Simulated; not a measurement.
Calculated with an electronic-structure code (gas phase, PBE0-D4/def2-TZVP geometries, no zero-point term in ΔE). CCSD(T)/CBS is the MP2 limit (def2-TZVPP, def2-QZVPP) plus CCSD(T) − MP2 in def2-TZVPP, frozen cores. DFT in def2-TZVPP. def2 core potentials past Kr. For Sn outer-core shells are correlated without core-valence functions, which leaves a few kJ/mol of doubt a bond. Each species was taken in one conformer, which may not be the lowest.

Consider the redistribution: `[SiH3][SnH2][SH]` + `OCSP` → `[PH2][SnH2][SH]` + `OCS[SiH3]`.

```json
{"level": "r2SCANh", "ΔE (kcal/mol)": "-12.7"}
{"level": "CCSD(T)/def2-SVP", "ΔE (kcal/mol)": "-13.8"}
```

(1) What does CCSD(T)/CBS give? (Best estimate.)

Largest T1 diagnostic among the species: 0.013.

Results:

(1) Computed: -13.0 kcal/mol. The listed levels differ from it by 0.3, -0.8 kcal/mol.

From PBE to PBE0 (25 % exact exchange), in def2-TZVPP and without D4, ΔE moves by −0.7 kcal/mol. At CCSD(T), def2-SVP lies −0.8 kcal/mol from the extrapolated value and def2-TZVPP −0.2 kcal/mol. Leaving LDA and LC-ωPBE aside and taking each functional with its dispersion term where it has one, the values, not all of them listed here, spread over 1.9 kcal/mol, from B97M-V to PBE-D4.

CCSD(T)/CBS has its own doubt, a few kJ/mol and more with outer-core shells, so smaller differences from it don't rank the levels.

Wall-clock times of runs on species here (8 to 10 atoms): PBE-D4/def2-TZVPP single point (4 runs), 2.6 to 6 s each; PBE0-D4/def2-TZVPP single point (4 runs), 3.2 to 7 s each; MP2/def2-QZVPP single point (4 runs), 17 to 42 s each; PBE0-D4/def2-TZVP vibrational analysis (4 runs), 1.9 to 5.4 min each. They ran on 2 threads of various AMD EPYC, Arm Neoverse and Intel Xeon processors. The hosts were shared, and the program was a development build.
